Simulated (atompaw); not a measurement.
Reading a pseudo-wave (thorium)

Columns: radius, all-electron u(r) and pseudo u(r) of the 7p shell (level -7.99 eV) of thorium in the configuration [Xe] 4f14 5d10 5f0 6s2 6p6 6d2 7s0.5 7p0; LDA (PW92), scalar-relativistic, PAW (atompaw) scheme, atompaw 4.2.0.5.

```
r (bohr)  all-electron   pseudo
   0.115        0.0847  -0.0002
   0.231       -0.0953  -0.0006
   0.346       -0.0733  -0.0014
   0.462        0.0798  -0.0024
   0.577        0.1696  -0.0036
   0.692        0.1603  -0.0049
   0.808        0.0831  -0.0062
   0.923       -0.0197  -0.0074
   1.038       -0.1193  -0.0082
   1.154       -0.1999  -0.0086
   1.269       -0.2537  -0.0081
   1.385       -0.2809  -0.0065
   1.500       -0.2837  -0.0034
   1.615       -0.2663   0.0019
   1.731       -0.2328   0.0097
   1.846       -0.1877   0.0207
   1.962       -0.1340   0.0357
   2.077       -0.0758   0.0550
   2.192       -0.0151   0.0793
   2.308        0.0466   0.1091
   2.423        0.1066   0.1439
   2.538        0.1644   0.1835
   2.654        0.2194   0.2271
   2.769        0.2702   0.2723
   2.885        0.3173   0.3175
   3.000        0.3595   0.3595
```

(1) How many radial nodes do the two functions have?

(2) Is the pseudo-wave norm-conserving?

Answers

(1) The all-electron 7p function has n − l − 1 = 5 (the table is too coarse to show those close to the nucleus); the pseudo-wave has 1, since 1 lower shell of the same l stays in the valence.

(2) No, it belongs to a PAW set: the norm inside the radius is not constrained, and the difference is carried by the augmentation charge.

Run time: the atompaw run behind this took 18 s (wall time) on one thread (processor not recorded).
